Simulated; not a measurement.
The mean radii <r> (bohr) of the occupied orbitals of an atom or ion are listed with their occupations. Method: scalar-relativistic Kohn-Sham, r2SCAN, spin-polarised, spherical densities, finite nucleus; meta-GGA in the generalised Kohn-Sham scheme; Fermi nuclear charge, rms radius of each element as measured or else 0.836 A^(1/3) + 0.57 fm; computed with a radial shooting solver on a logarithmic mesh with Libxc functionals.

| orbital | occ. | <r> |
|---|---|---|
| 1s down | 1 | 0.01181 |
| 1s up | 1 | 0.01181 |
| 2s up | 1 | 0.04949 |
| 2s down | 1 | 0.04949 |
| 2p up | 3 | 0.04751 |
| 2p down | 3 | 0.04751 |
| 3s up | 1 | 0.1280 |
| 3s down | 1 | 0.1280 |
| 3p up | 3 | 0.1345 |
| 3p down | 3 | 0.1345 |
| 3d up | 5 | 0.1232 |
| 3d down | 5 | 0.1231 |
| 4s up | 1 | 0.2746 |
| 4s down | 1 | 0.2747 |
| 4p up | 3 | 0.2999 |
| 4p down | 3 | 0.2999 |
| 4d up | 5 | 0.3100 |
| 4d down | 5 | 0.3100 |
| 4f up | 7 | 0.2996 |
| 4f down | 7 | 0.2996 |
| 5s up | 1 | 0.5582 |
| 5s down | 1 | 0.5579 |
| 5p up | 3 | 0.6334 |
| 5p down | 3 | 0.6330 |
| 5d up | 5 | 0.7302 |
| 5d down | 5 | 0.7300 |
| 6s up | 1 | 1.233 |
| 6s down | 1 | 1.236 |
| 6p up | 3 | 1.565 |
| 6p down | 3 | 1.571 |
| 5f up | 7 | 1.069 |
| 5f down | 6 | 1.077 |

Name the element and its charge. Open shells, if any, are filled with parallel spins first.

Answer. Z = 101, mendelevium, charge +2: Md2+ in [Rn] 5f13. The 1s radius gives Z: for a bare nucleus <r> = (2 gamma + 1)/(2Z) with gamma = sqrt(1 - (Z/c)^2), 0.01164 bohr for Z = 101, and screening makes it slightly larger (0.01181 here). The occupations add up to 99, and the charge is Z minus that.

The calculation behind this took 0.42 s (wall time) on one thread (processor not recorded).
